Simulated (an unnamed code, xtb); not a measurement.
PBE against r2SCAN0 for [CH2Cl]+, multiplicity 1. Each level is taken at its own relaxed geometries (xtb for GFN2-xTB; the unnamed code for the rest; where no basis is named, def2-TZVP; correlated levels with the program's default frozen cores; DFT functionals carry a dispersion term only where D3 is named; B3LYP without a tag has the VWN-RPA local term).

The structure compared is the lowest at r2SCAN0 among those that both levels reach and that pass the checks made (modes over 15 cm⁻¹, clear bonding, no singlet with degenerate open orbitals and, where defined, T1 under 0.022 for singlets or 0.03 for open shells and <S²> within 0.1 of the pure value). Its geometry at PBE:

```xyz
4

C      0.0507     0.0000    -0.1223
Cl    -0.5615     0.0001     1.3550
H     -0.6316     0.0000    -0.9838
H      1.1423     0.0000    -0.2487
```
Charge +1, spin multiplicity 1.

| quantity | GFN2-xTB | BLYP/6-31G* | B3LYP/6-31G* | HF | PBE | r2SCAN0 | MP2 |
|---|---|---|---|---|---|---|---|
| mean Cl–C bond (Å) | 1.572 | 1.623 | 1.606 | 1.586 | 1.599 | (withheld) | 1.583 |
| mean C–H bond (Å) | 1.098 | 1.100 | 1.093 | 1.079 | 1.099 | (withheld) | 1.089 |
| highest mode (cm⁻¹) | 2917 | 3176 | 3262 | 3385 | 3144 | (withheld) | 3265 |
| harmonic zero-point energy (kcal/mol) | 14.43 | 15.48 | 15.96 | 16.74 | 15.33 | (withheld) | 16.07 |

Task: Estimate the withheld r2SCAN0 values from the levels shown.

Result: 
- mean Cl–C bond (Å), r2SCAN0: 1.581
- mean C–H bond (Å), r2SCAN0: 1.087
- highest mode (cm⁻¹), r2SCAN0: 3272
- harmonic zero-point energy (kcal/mol), r2SCAN0: 16.07

PBE − r2SCAN0: mean Cl–C bond (Å) +0.018; mean C–H bond (Å) +0.012; highest mode (cm⁻¹) -128; harmonic zero-point energy (kcal/mol) -0.74.

The ab initio and DFT runs are restricted. Only some starts were tried; other isomers or loose complexes may lie lower. Modes are matched by rank, not by symmetry. CCSD(T) was run as well, but none of its ends passes the checks.

r2SCAN0 is itself an approximate functional, so these are differences between two approximations. Differences are taken before rounding.
Bonds are judged by distance (1.2 times the sum of covalent radii, 1.32 for bridging hydrogen, 1.5 where pieces are held stiffly; atoms across a flat four-ring of two O, N, S or halogen bridges, and doubly bridged s-block atoms, are not joined).
